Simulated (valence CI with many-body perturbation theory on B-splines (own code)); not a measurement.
**Pa⁷⁷⁺: E2, M1 decay**

Method: relativistic CI+MBPT: four valence electrons over a frozen Dirac-Fock core [Ne], radial functions for each j: 11 s, 11 p, 9 d, 7 f, 5 g, 2 h, 1 i, with the one-electron correlation potential Σ1 (screened to all orders), the two-electron term Σ2, the three-electron term Σ3, Breit, model QED; selected single and double excitations, second order for the rest (own B-spline code, finite nucleus).

The last digits are not significant, and no measured levels were compared; by estimate large intervals hold to a few tenths of a per cent, small ones and those within an open d or f shell to about a per cent.

Lines 1 to 15 of 15 in falling wavelength, among levels below 23119 × 10³ cm⁻¹, chosen from the decays that carry over 1 % of a level's rate. Wavelengths and rates use the calculated energies. Electric multipoles are in the length gauge, E1 and E2 with the static RPA response of the core. S is in atomic units (e²a₀⁴ for E2 and M2, e²a₀⁶ for E3), for M1 in squared Bohr magnetons. Weak lines are less certain than strong ones. Lines between different terms over intervals too small for the method are left out, as are lines whose strength nearly cancels.

Levels are named by their leading jj configuration (3d3/2^4 stands for four electrons in 3d with j = 3/2), which in mixed levels can hold well under half, so a name can repeat and another be missing. Letters in brackets count levels of one name in rising energy.

| λ vac (nm) | Upper | Lower | Type | A (s⁻¹) | S (a.u.) |
| --- | --- | --- | --- | --- | --- |
| 1.344 | (3s 3p1/2 3p3/2 3d5/2) J=4 [a] | (3s 3p1/2^2 3d5/2) J=3 | M1 | 4.36e+09 | 3.53e+00 |
| 1.314 | (3s 3p1/2 3p3/2 3d3/2) J=0 [a] | (3s 3p1/2^2 3d3/2) J=1 | M1 | 4.38e+09 | 3.69e-01 |
| 1.310 | (3s 3p1/2 3p3/2 3d3/2) J=1 [a] | (3s 3p1/2^2 3d3/2) J=1 | M1 | 4.19e+09 | 1.05e+00 |
| 1.288 | (3s^2 3p3/2 3d5/2) J=4 | (3s^2 3p1/2 3d5/2) J=3 | M1 | 4.22e+09 | 3.01e+00 |
| 1.288 | (3s^2 3p3/2 3d5/2) J=4 | (3s^2 3p1/2 3d5/2) J=3 | E2 | 1.00e+08 | 2.86e-04 |
| 1.284 | (3s^2 3p3/2 3d5/2) J=4 | (3s^2 3p1/2 3d5/2) J=2 | E2 | 1.80e+08 | 5.05e-04 |
| 1.273 | (3s^2 3p1/2 3p3/2) J=1 | (3s^2 3p1/2^2) J=0 | M1 | 5.51e+09 | 1.26e+00 |
| 1.260 | (3s^2 3p3/2^2) J=2 | (3s^2 3p1/2 3p3/2) J=2 | M1 | 4.24e+09 | 1.57e+00 |
| 1.260 | (3s^2 3p3/2^2) J=2 | (3s^2 3p1/2 3p3/2) J=2 | E2 | 4.50e+08 | 6.37e-04 |
| 1.258 | (3s^2 3p1/2 3p3/2) J=2 | (3s^2 3p1/2^2) J=0 | E2 | 2.55e+08 | 3.59e-04 |
| 1.245 | (3s^2 3p3/2^2) J=2 | (3s^2 3p1/2 3p3/2) J=1 | M1 | 4.26e+09 | 1.53e+00 |
| 1.227 | (3s^2 3p3/2^2) J=0 | (3s^2 3p1/2 3p3/2) J=2 | E2 | 7.17e+08 | 1.78e-04 |
| 1.213 | (3s^2 3p3/2^2) J=0 | (3s^2 3p1/2 3p3/2) J=1 | M1 | 9.04e+09 | 5.99e-01 |
| 0.8275 | (3s 3p1/2 3p3/2 3d3/2) J=4 | (3s^2 3p1/2 3p3/2) J=2 | E2 | 1.25e+09 | 3.88e-04 |
| 0.8176 | (3s 3p1/2^2 3d3/2) J=2 | (3s^2 3p1/2^2) J=0 | E2 | 1.64e+09 | 2.67e-04 |

Time and hardware: the calculation behind this took 3.7 min of wall time on one thread of Arm Neoverse V1. The host was shared with other jobs, which can slow a run.
